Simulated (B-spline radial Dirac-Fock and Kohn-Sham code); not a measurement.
## Subshell cross sections of Cf³⁺, photon energy 237 eV

System: the Cf³⁺ ion, configuration 1s2 2s2 2p6 3s2 3p6 3d10 4s2 4p6 4d10 4f14 5s2 5p6 5d10 5f9 6s2 6p6.

Input file task.json (cfg lists n, l and occupation; rrms is the nuclear radius in fm):

```json
{"items": [{
  "Z": 98,
  "q": 3,
  "cfg": [[1, 0, 2], [2, 0, 2], [2, 1, 6], [3, 0, 2], [3, 1, 6], [3, 2, 10], [4, 0, 2], [4, 1, 6], [4, 2, 10], [4, 3, 14], [5, 0, 2], [5, 1, 6], [5, 2, 10], [5, 3, 9], [6, 0, 2], [6, 1, 6]],
  "A": 251,
  "rrms": 5.8435,
  "do": ["binding", "quiet", "photo", "scan"],
  "hv": [36.8, 36.9, 40.81, 60, 237.0, 1000, 2984.4, 3070.0, 3360.0, 15000, 17479.3, 30000, 43400.0, 46800.0, 80000, 97200.0]
}]}
```

Command: `python xray_run.py task.json out`

Method: Dirac-Hartree-Slater photoionisation with all multipoles and Dirac-Fock thresholds. Computed with a radial finite-basis atomic code. The asymmetry parameter β is from the dipole term alone. Kinetic energies are from the vacuum level. Open shells are spread statistically over j, without multiplet splitting.

The last column is dσ/dΩ = σ/(4π) · [1 − (β/2) P₂(cos θ)] at θ = 0° from the beam of unpolarised light.

```csv
subshell,electrons,binding (eV),kinetic (eV),σ (kb),β,dσ/dΩ (kb/sr)
5d3/2,4,177.2,59.81,286,1.53,5.32
5d5/2,6,164.6,72.38,301,1.32,8.09
5f5/2,3.86,38.43,198.6,29.8,1.12,1.05
5f7/2,5.14,36.66,200.3,35.2,0.48,2.13
6s,2,93.90,143.1,29.1,0.11,2.19
6p1/2,2,67.77,169.2,39.6,0.65,2.13
6p3/2,4,53.18,183.8,72.7,-0.28,6.60
```

Branching ratios of the spin-orbit partners (statistical value in brackets): 5d 1.05 (1.50), 5f 1.18 (1.33), 6p 1.84 (2.00).
